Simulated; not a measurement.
Al(SeMe2)Et3 (C₈H₂₁AlSe). The state is a triplet with charge 0. Geometry PBE-D4/def2-SVP, that of the neutral singlet.

```xyz
31

Al    0.053    0.387   -0.460
Se   -0.534   -1.170    1.595
C     0.227   -0.056    3.016
C     0.946   -2.440    1.413
H     1.223    0.313    2.709
H     0.284   -0.636    3.955
H    -0.462    0.800    3.143
H     1.884   -1.895    1.197
H     1.036   -3.042    2.337
H     0.692   -3.095    0.559
C     1.951    0.925   -0.087
C     2.578    1.673   -1.281
H     2.581    0.037    0.153
H     1.999    1.576    0.816
H     3.630    1.986   -1.103
H     2.584    1.047   -2.200
H     2.012    2.596   -1.532
C    -1.339    1.797   -0.162
C    -2.774    1.344    0.157
H    -1.349    2.427   -1.083
H    -0.973    2.486    0.635
H    -3.487    2.190    0.273
H    -3.187    0.683   -0.636
H    -2.829    0.758    1.102
C    -0.184   -0.981   -1.905
C    -1.522   -1.735   -1.966
H     0.662   -1.706   -1.844
H    -0.014   -0.453   -2.873
H    -1.576   -2.475   -2.795
H    -1.732   -2.299   -1.029
H    -2.379   -1.042   -2.102
```

At PBE-D4/def2-SVP, r2SCAN-D4/def2-SVP the gap within one spin of the charge 0 triplet nearly closes, so an electron or hole may be smeared out by delocalisation error. At PBE0-D4/def2-SVP a singlet of charge 0 lies 5.10 eV below the triplet at the same geometry.

(1) Estimate the α-spin orbital energies around the gap (eV) with PBE-D4/def2-SVP, r2SCAN-D4/def2-SVP, PBE0-D4/def2-SVP.

Answers

(1) 
```json
{"orbital": "HOMO−5", "PBE-D4/def2-SVP": "-7.79", "r2SCAN-D4/def2-SVP": "-8.08", "PBE0-D4/def2-SVP": "-9.18"}
{"orbital": "HOMO−4", "PBE-D4/def2-SVP": "-7.66", "r2SCAN-D4/def2-SVP": "-8.07", "PBE0-D4/def2-SVP": "-8.93"}
{"orbital": "HOMO−3", "PBE-D4/def2-SVP": "-6.38", "r2SCAN-D4/def2-SVP": "-6.88", "PBE0-D4/def2-SVP": "-8.07"}
{"orbital": "HOMO−2", "PBE-D4/def2-SVP": "-6.01", "r2SCAN-D4/def2-SVP": "-6.26", "PBE0-D4/def2-SVP": "-6.83"}
{"orbital": "HOMO−1", "PBE-D4/def2-SVP": "-5.88", "r2SCAN-D4/def2-SVP": "-6.02", "PBE0-D4/def2-SVP": "-6.74"}
{"orbital": "HOMO", "PBE-D4/def2-SVP": "-0.83", "r2SCAN-D4/def2-SVP": "-1.06", "PBE0-D4/def2-SVP": "-2.18"}
{"orbital": "LUMO", "PBE-D4/def2-SVP": "-0.12", "r2SCAN-D4/def2-SVP": "-0.11", "PBE0-D4/def2-SVP": "0.23"}
{"orbital": "LUMO+1", "PBE-D4/def2-SVP": "0.06", "r2SCAN-D4/def2-SVP": "0.44", "PBE0-D4/def2-SVP": "0.97"}
{"orbital": "LUMO+2", "PBE-D4/def2-SVP": "0.33", "r2SCAN-D4/def2-SVP": "0.77", "PBE0-D4/def2-SVP": "1.15"}
{"orbital": "LUMO+3", "PBE-D4/def2-SVP": "1.02", "r2SCAN-D4/def2-SVP": "1.44", "PBE0-D4/def2-SVP": "1.95"}
{"orbital": "LUMO+4", "PBE-D4/def2-SVP": "1.41", "r2SCAN-D4/def2-SVP": "1.91", "PBE0-D4/def2-SVP": "2.26"}
{"orbital": "LUMO+5", "PBE-D4/def2-SVP": "1.42", "r2SCAN-D4/def2-SVP": "1.96", "PBE0-D4/def2-SVP": "2.28"}
{"orbital": "β HOMO", "PBE-D4/def2-SVP": "-5.66", "r2SCAN-D4/def2-SVP": "-5.82", "PBE0-D4/def2-SVP": "-6.56"}
{"orbital": "β LUMO", "PBE-D4/def2-SVP": "-5.71", "r2SCAN-D4/def2-SVP": "-5.82", "PBE0-D4/def2-SVP": "-5.35"}
```

Wall times with 31 atoms in the input: PBE-D4/def2-SVP single point, 37 s; r2SCAN-D4/def2-SVP single point, 77 s; PBE0-D4/def2-SVP single point, 90 s. They ran on 4 threads of AMD EPYC. Launch command: `dft run in.yaml --threads 4 --pin off --events-out ev --progress --plain --max-ram 6963MiB`. The times give a sense of scale, and aren't a controlled comparison. The hosts were shared with other jobs. The program was a development build.
